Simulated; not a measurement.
Species: Pa2+. Configuration: [Rn] 5f1.5 6d1 7p0.5 (fractional occupations, a model configuration).

Method: scalar-relativistic Kohn-Sham, r2SCAN, spin-polarised, spherical densities, finite nucleus; open shells are filled with parallel spins first (spin-orbit coupling, left out, can overturn this in heavy ions); meta-GGA in the generalised Kohn-Sham scheme; Fermi nuclear charge, rms radius 5.6995 fm; computed with a radial shooting solver on a logarithmic mesh with Libxc functionals.

Energy parts (hartree):
| part | energy |
|---|---|
| total | -27193.0621 |
| kinetic | 31801.3113 |
| electron-nucleus | -68622.1955 |
| Hartree | 10090.3144 |
| exchange-correlation | -462.4923 |

Orbitals (lengths in bohr, moments of r in powers of bohr):
orbital,occ.,eigenvalue (hartree),<r>,<1/r>
1s up,1,-4153.916,0.01388,120.2
1s down,1,-4153.916,0.01388,120.2
2s up,1,-775.2800,0.05826,28.35
2s down,1,-775.2792,0.05826,28.35
2p up,3,-646.8568,0.05413,23.82
2p down,3,-646.8560,0.05413,23.82
3s up,1,-195.9897,0.1502,10.47
3s down,1,-195.9832,0.1502,10.47
3p up,3,-160.1021,0.1542,9.190
3p down,3,-160.0953,0.1542,9.190
3d up,5,-128.2778,0.1403,8.528
3d down,5,-128.2722,0.1403,8.528
4s up,1,-50.33687,0.3258,4.558
4s down,1,-50.33292,0.3258,4.558
4p up,3,-38.56337,0.3502,4.027
4p down,3,-38.56055,0.3502,4.027
4d up,5,-26.44404,0.3640,3.635
4d down,5,-26.44062,0.3640,3.635
4f up,7,-13.55501,0.3624,3.285
4f down,7,-13.54864,0.3623,3.285
5s up,1,-11.60207,0.6841,2.034
5s down,1,-11.57988,0.6835,2.036
5p up,3,-8.00004,0.7687,1.761
5p down,3,-7.96940,0.7678,1.764
5d up,5,-4.10905,0.9060,1.458
5d down,5,-4.06879,0.9045,1.461
5f up,1.5,-0.66824,1.485,0.8958
5f down,0,-0.61023,1.461,0.9077
6s up,1,-2.31236,1.507,0.8728
6s down,1,-2.26641,1.509,0.8717
6p up,3,-1.42822,1.825,0.7061
6p down,3,-1.38029,1.820,0.7076
6d up,1,-0.58453,2.689,0.4731
6d down,0,-0.50997,2.628,0.4875
7p up,0.5,-0.40217,4.464,0.2787

The highest occupied level is 7p up at -10.944 eV. The configuration is held as typed, so some empty levels lie below it. The density falls to 0.001 e/bohr^3 at r = 4.47 bohr. The electron density at the nucleus is 6.295e+06 e/bohr^3 (large components only).

The run behind this needed 0.33 s on one thread (processor not recorded).
